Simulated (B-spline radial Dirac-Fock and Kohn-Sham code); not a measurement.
# The Lu-like isoelectronic sequence (71 electrons), Z = 91 to 101

Calculated with a radial finite-basis atomic code, using ΔSCF Dirac-Fock with Breit, self-energy and vacuum polarisation, finite nucleus, configuration average. Binding energies in eV, tabulated ground configurations ([Xe] 4f14 5d3 throughout). Correlation energy is missing from these numbers.

```
  ion   3p3/2   4d5/2   4f7/2      5s  outermost level  NIST ionisation energy
Pa²⁰⁺  4627.0  1144.4   791.3   715.4       482.4 (5d)                 488 ± 4
 U²¹⁺  4794.0  1211.6   850.3   763.9       519.7 (5d)                 525 ± 4
Np²²⁺  4964.3  1280.5   910.9   813.9       558.2 (5d)                 565 ± 4
Pu²³⁺       ?       ?       ?       ?                ?                       ?
Am²⁴⁺  5315.5  1423.7  1037.4   918.6       638.8 (5d)                 646 ± 4
Cm²⁵⁺  5496.2  1497.9  1103.2   973.4       680.8 (5d)                 689 ± 4
Bk²⁶⁺  5680.4  1573.9  1170.7  1029.7       724.0 (5d)                 733 ± 4
Cf²⁷⁺  5868.0  1651.6  1240.0  1087.7       768.3 (5d)                 778 ± 4
Es²⁸⁺  6059.2  1731.1  1310.9  1147.3       813.8 (5d)                 824 ± 4
Fm²⁹⁺  6253.7  1812.3  1383.5  1208.5       860.5 (5d)                 871 ± 4
Md³⁰⁺  6451.8  1895.3  1457.8  1271.5       908.3 (5d)                 920 ± 4
```

Question: Fill in the row of Pu²³⁺.

Answer: 3p3/2 5138.2, 4d5/2 1351.2, 4f7/2 973.3, 5s 865.5, outermost 597.9 (5d), NIST 605 ± 4 eV.

NIST's values are for the lowest levels; a dash marks a value that is missing or belongs to another shell. Their kind here: theoretical. Where a p, d or f shell is open in either ion the computed value averages over both j values and all terms, while the table refers to the lowest levels; that difference holds spin-orbit splitting (largest in heavy or highly charged ions), term energies where several electrons share open shells, and correlation, and it can reach 10 % or more.
